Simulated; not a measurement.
Energy difference R1 → P1, each structure at its B3LYP-D3(BJ)/def2-TZVP stationary point, reached from a drawn start; harmonic modes at that level show minima.
R1, B2ClH5O (SMILES BOB.Cl) (charge 0, multiplicity 1):
```xyz
9

O     -0.14954     0.33053     0.71223
B     -1.30148    -0.32988     0.66927
H     -1.53728    -1.01520    -0.28859
H     -2.07164    -0.23080     1.57304
B      1.05852     0.87895     0.50894
H      1.11394     1.94022    -0.02886
H      2.01674     0.30326     0.92000
H     -0.11832    -1.07020    -1.73324
Cl     0.98894    -0.80679    -2.33281
```
P1, B2ClH5O (SMILES BCl.BO) (charge 0, multiplicity 1):
```xyz
9

B     -0.65486    -2.03429     0.00227
H     -0.96185    -3.17419     0.10727
H     -1.42208    -1.13373    -0.01354
Cl     1.04586    -1.66373    -0.13629
B      0.45958     1.52273    -0.40472
H     -0.15653     1.22759    -1.38088
H      1.63500     1.74386    -0.42965
O     -0.24155     1.63413     0.74740
H      0.29634     1.87782     1.50805
```

P less R. No zero-point or thermal terms. One arrangement of each flexible species, with no search for the lowest. No counterpoise correction.

Correlated levels freeze the cores.

Programs: an electronic-structure code (Gaussian basis) for Hartree–Fock, density functionals and correlated methods. All values are computed, each at the level named.

Total energies in hartree:

| structure | PBE/def2-TZVPPD | r2SCAN/def2-TZVPPD | CCSD(T)/aug-cc-pV(T+d)Z |
|---|---|---|---|
| R1 | -587.877953 | -588.137321 | -587.507892 |
| P1 | -587.870106 | -588.129433 | -587.501250 |

### Question
Work out the reaction energy at each level in kJ/mol (1 hartree = 2625.49964 kJ/mol), and say how far PBE/def2-TZVPPD lies from CCSD(T)/aug-cc-pV(T+d)Z.

### Answer
- PBE/def2-TZVPPD: (-587.870106) − (-587.877953) = 0.007847 hartree = 20.6 kJ/mol
- r2SCAN/def2-TZVPPD: (-588.129433) − (-588.137321) = 0.007888 hartree = 20.7 kJ/mol
- CCSD(T)/aug-cc-pV(T+d)Z: (-587.501250) − (-587.507892) = 0.006642 hartree = 17.4 kJ/mol
PBE/def2-TZVPPD less CCSD(T)/aug-cc-pV(T+d)Z: 3.2 kJ/mol. CCSD(T)/aug-cc-pV(T+d)Z is the level counted from, the highest shown, and no exact or measured value.

The program is a quantum-chemistry and plane-wave code.
